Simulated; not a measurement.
The numbers below are computed, except where a source is named.
Species: Se. Configuration: [Ar] 3d10 4s2 4p3.5 4d0.5 (fractional occupations, a model configuration).

Level of theory: scalar-relativistic Kohn-Sham, LDA (Slater exchange, Perdew-Wang correlation), spin-polarised, spherical densities, finite nucleus; open shells are filled with parallel spins first; Fermi nuclear charge, rms radius 4.14 fm (a radial shooting solver on a logarithmic mesh with Libxc functionals).

Energy parts (eV):
total: -66032.892
kinetic: 67357.370
electron-nucleus: -159167.018
Hartree: 28076.228
exchange-correlation: -2299.472

Orbitals (lengths in bohr, moments of r in powers of bohr; <r^-3> diverges for s and p1/2):
\begin{tabular}{lrrrr}
orbital & occ. & eigenvalue (eV) & <r^-3> & <1/r> \\ \hline
1s up & 1 & -12487.07 & - & 34.51 \\
1s down & 1 & -12486.92 & - & 34.51 \\
2s up & 1 & -1608.233 & - & 7.619 \\
2s down & 1 & -1608.144 & - & 7.619 \\
2p up & 3 & -1416.491 & 1225 & 7.470 \\
2p down & 3 & -1416.360 & 1225 & 7.470 \\
3s up & 1 & -216.2546 & - & 2.485 \\
3s down & 1 & -216.0664 & - & 2.486 \\
3p up & 3 & -156.3086 & 174.3 & 2.335 \\
3p down & 3 & -156.0920 & 174.5 & 2.336 \\
3d up & 5 & -57.0268 & 19.94 & 2.029 \\
3d down & 5 & -56.7232 & 20.03 & 2.035 \\
4s up & 1 & -21.4641 & - & 0.7506 \\
4s down & 1 & -19.6117 & - & 0.7525 \\
4p up & 3 & -10.2953 & 12.62 & 0.6015 \\
4p down & 0.5 & -8.5260 & 12.22 & 0.5905 \\
4d up & 0.5 & -0.4535 & 0.02542 & 0.1051 \\
4d down & 0 & -0.3132 & 0.005768 & 0.08047 \\
4f up & 0 & -0.0251 & 0.0001835 & 0.04978 \\
5s up & 0 & -1.9779 & - & 0.2102 \\
5s down & 0 & -1.6310 & - & 0.1921 \\
5p up & 0 & -0.9139 & 0.4067 & 0.1218 \\
5p down & 0 & -0.7387 & 0.3304 & 0.1117 \\
5d up & 0 & -0.0455 & 0.02610 & 0.07245 \\
\end{tabular}

The highest occupied level is 4d up at -0.454 eV. The configuration is held as typed, so some empty levels lie below it. Spin moment in Bohr magnetons: 3. The electron density at the nucleus is 4.008e+04 e/bohr^3 (large components only). Summed over all electrons, <r^2> = 127.3 bohr^2, which gives a Langevin (diamagnetic) susceptibility term of -101 x 10^-6 cm^3/mol. The density falls to 0.001 e/bohr^3 at r = 4.11 bohr. The spin density at the nucleus is -0.6122 e/bohr^3 (1s -0.2070, 2s 0.0486, 3s -0.0671, 4s -0.3869).

Time and hardware: the run behind this took 0.24 s (wall time) on one thread (processor not recorded).
